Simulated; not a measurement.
Ac2+, configuration [Rn] 7s1. Method: non-relativistic Kohn-Sham, LB94 model potential, spin-polarised, spherical densities, point nucleus; open shells are filled with parallel spins first (spin-orbit coupling, left out, can overturn this in heavy ions); relativity is left out, which matters for an element this heavy; computed with a radial shooting solver on a logarithmic mesh with Libxc functionals. Some entries of the table are withheld. Estimate them.

orbital,occ.,eigenvalue (hartree),<1/r> (bohr^-1),<r> (bohr)
1s up,1,-3454.198,88.48,0.01698
1s down,1,-3454.197,88.48,0.01698
2s up,1,-595.6585,20.95,0.07115
2s down,1,-595.6582,20.95,0.07115
2p up,3,-575.8706,21.01,0.06000
2p down,3,-575.8703,21.01,0.06000
3s up,1,-148.9455,8.221,0.1776
3s down,1,-148.9452,8.221,0.1776
3p up,3,-139.2657,8.189,0.1685
3p down,3,-139.2654,8.189,0.1685
3d up,5,-121.1174,8.139,0.1462
3d down,5,-121.1172,8.139,0.1462
4s up,1,-37.28226,3.678,0.3825
4s down,1,-37.28200,3.678,0.3825
4p up,3,-32.86540,3.603,0.3826
4p down,3,-32.86516,3.603,0.3826
4d up,5,-24.63932,3.452,0.3804
4d down,5,-24.63910,3.452,0.3804
4f up,7,-13.31075,3.206,0.3709
4f down,7,-13.31052,3.206,0.3709
5s up,1,-8.52988,1.684,0.8012
5s down,1,-8.52946,1.684,0.8013
5p up,3,-6.87784,1.593,0.8397
5p down,3,-6.87766,1.592,0.8398
5d down,5,-4.02790,1.387,0.9467
5d up,5,-4.02772,1.387,0.9467
6s down,1,-1.90412,0.7326,1.771
6s up,1,-1.90214,0.7363,1.760
6p down,3,-1.43800,0.6458,1.991
6p up,3,-1.43048,0.6534,1.967
6d down,0,-0.78827,0.4617,2.722
6d up,0,-0.75753,0.4780,2.644
7s down,0,-0.68795,(1),3.843
7s up,1,-0.63465,(2),3.886
7p down,0,-0.55963,0.2917,4.373
7p up,0,-0.51186,0.2808,4.505

Answer. 
(1) 7s down <1/r> (bohr^-1): 0.3308
(2) 7s up <1/r> (bohr^-1): 0.3275

Timing: the run behind this needed 0.29 s of wall time on one thread (processor not recorded).
